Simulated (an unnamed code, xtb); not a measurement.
Breaking the Si1–H2 bond in H3NSi (SMILES N[SiH]) (multiplicity 1 held, fragments rigid). Energies count from the point at 1.530 Å.
Geometry at that point (charge 0, multiplicity 1):
```xyz
5

Si    -0.2447     0.3910     0.5100
H     -0.5860     1.4739    -0.5153
N      0.3978    -0.6896    -0.6544
H      0.4631    -0.5284    -1.6484
H      0.7649    -1.5931    -0.3951
```

```tsv
level	energy at R = 4.895 Å (kcal/mol)	cost
GFN2-xTB	74.59	-
R-HF/cc-pV(D+d)Z	143.76	-
R-MP2/cc-pV(D+d)Z	108.56	-
U-MP2/cc-pV(D+d)Z	72.91	-
R-SCS-MP2/cc-pV(D+d)Z	101.98	-
U-SCS-MP2/cc-pV(D+d)Z	75.32	-
R-CCSD/cc-pV(D+d)Z	84.19	-
U-CCSD(T)/cc-pV(D+d)Z	75.65	-
R-CCSDT/cc-pV(D+d)Z	75.92	-
R-CCSDT(Q)/cc-pV(D+d)Z	75.21	-
SC-NEVPT2 on CASSCF(2,2)/cc-pV(D+d)Z	71.51	×1
FIC-NEVPT4(SD) on CASSCF(2,2)/cc-pV(D+d)Z	73.98	×1
FIC-MRCISD on CASSCF(2,2)/cc-pV(D+d)Z	74.90	-
FIC-MRCISD+Q on CASSCF(2,2)/cc-pV(D+d)Z	75.40	×1
```

The rows run from 71.51 (SC-NEVPT2 on CASSCF(2,2)/cc-pV(D+d)Z) to 143.76 kcal/mol (R-HF/cc-pV(D+d)Z). At this long bond R-CCSD (84.19 kcal/mol) ends too high, as R-HF, R-MP2 and R-SCS-MP2 do by more: this is a failure of these methods on a closed-shell reference, not the bond's true energy.

R- and RO- levels are restricted; in cc, def2 and unpolarised 6-31G sets they are followed outwards from rest. U- levels take the lowest unrestricted solution at each point, which mixes spins at long bonds. Active spaces are followed from a long bond inwards. Levels need not reach the same state.

Correlated levels freeze the cores.

Doubts at one or more of the structures used: a restricted determinant that unrestricted orbitals would lower (R-HF/cc-pV(D+d)Z, R-MP2/cc-pV(D+d)Z, R-SCS-MP2/cc-pV(D+d)Z, R-CCSD/cc-pV(D+d)Z, R-CCSDT/cc-pV(D+d)Z, R-CCSDT(Q)/cc-pV(D+d)Z); a spin-contaminated determinant (U-MP2/cc-pV(D+d)Z, U-SCS-MP2/cc-pV(D+d)Z, U-CCSD(T)/cc-pV(D+d)Z); other coupled-cluster roots lie near (R-CCSD/cc-pV(D+d)Z, R-CCSDT/cc-pV(D+d)Z, R-CCSDT(Q)/cc-pV(D+d)Z); T1 above 0.05 (R-CCSD/cc-pV(D+d)Z, R-CCSDT/cc-pV(D+d)Z, R-CCSDT(Q)/cc-pV(D+d)Z).

Programs: unnamed code (Gaussian orbitals); xtb for the GFN methods.  The GFN methods have no spin term and hold the electronic entropy of 300 K.

Costs are rough ratios of core time to FIC-NEVPT4(SD) on CASSCF(2,2)/cc-pV(D+d)Z (about 2.3 s over the structures, on one shared machine); a dash marks a level with no comparable run of its own.

The unnamed code is an electronic-structure program.
